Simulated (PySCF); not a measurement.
Compound: C5H8F2GeO.
SMILES: `C1=C[CH2][GeH2][C@@H]1OC(F)F`

A linear-response calculation (PySCF, def2-SVPD basis, gas phase, vertical, core orbitals frozen in the response) gave these numbers; the functional is withheld.

Orbital energies (eV): HOMO-3 -10.87, HOMO-2 -10.31, HOMO-1 -9.36, HOMO -8.74, LUMO 0.94, LUMO+1 1.01, LUMO+2 1.28.

| state | E (eV) | f | main configurations (H = HOMO, L = LUMO) |
| --- | --- | --- | --- |
| S1 | 6.47 | 0.049 | H→L (44%), H→L+1 (36%), H-1→L (10%) |
| S2 | 6.87 | 0.0073 | H→L+1 (48%), H→L (27%), H→L+2 (10%) |
| S3 | 7.01 | 0.056 | H-1→L (30%), H-1→L+1 (26%), H→L (20%) |
| S4 | 7.27 | 0.091 | H→L+2 (63%), H-1→L+1 (10%) |
| S5 | 7.44 | 0.0075 | H-1→L+1 (38%), H-1→L (35%) |
| S6 | 7.75 | 0.043 | H-1→L+2 (26%), H→L+4 (26%), H-2→L (15%) |

Triplets, Tamm–Dancoff:

```json
{"state": "T1", "E (eV)": "4.27", "λ (nm)": "290.0", "main configurations (H = HOMO, L = LUMO)": "H→L (38%), H→L+1 (29%), H-1→L (11%)"}
{"state": "T2", "E (eV)": "6.44", "λ (nm)": "192.4", "main configurations (H = HOMO, L = LUMO)": "H-1→L (41%), H-1→L+1 (29%), H→L (15%)"}
{"state": "T3", "E (eV)": "6.73", "λ (nm)": "184.2", "main configurations (H = HOMO, L = LUMO)": "H→L+1 (52%), H→L (30%)"}
{"state": "T4", "E (eV)": "6.80", "λ (nm)": "182.4", "main configurations (H = HOMO, L = LUMO)": "H→L+2 (58%), H-1→L+2 (17%)"}
```

Vertical ionisation energy by ΔSCF with the same functional: 9.42 eV. Mean static polarisability: 92.8 au.

Question: Name the functional.
A. PBE
B. B3LYP
C. CAM-B3LYP
D. HF

Answer: C. CAM-B3LYP is range-separated, 19% exact exchange at short range and 65% at long range (ω = 0.33 bohr⁻¹). In this run −ε(HOMO) = 8.74 eV differs from the ΔSCF value by -0.68 eV, and S1 differs from the orbital gap of 9.69 eV by -3.21 eV. The ratio −ε(HOMO)/IP is 0.93. Usual ranges for neutral molecules in this basis: 0.85 to 0.93 with CAM-B3LYP, 0.5 to 0.7 with PBE, 0.67 to 0.83 with B3LYP; with Hartree–Fock the ratio is 1 or more (Koopmans' value less the relaxation energy is the ΔSCF value). The other options: PBE, a GGA without exact exchange; HF, time-dependent Hartree–Fock, 100% exact exchange; B3LYP, a global hybrid with 20% exact exchange.

Method used: TDDFT CAM-B3LYP/def2-SVPD, vertical, gas phase, core orbitals frozen in the response in PySCF 2.14.0, density-fitted response routines. Geometry: PBE0-D3(BJ)/def2-SVP, one conformer, isolated molecule. Relativistic effects, spin–orbit coupling among them, are left out although an element past zinc is present.

Cost: the TDDFT CAM-B3LYP/def2-SVPD run behind this (17 atoms in its input) took 10 min of wall time on one thread of Arm Neoverse N1, with a peak memory of 1.4 GiB. The host was shared with other jobs.
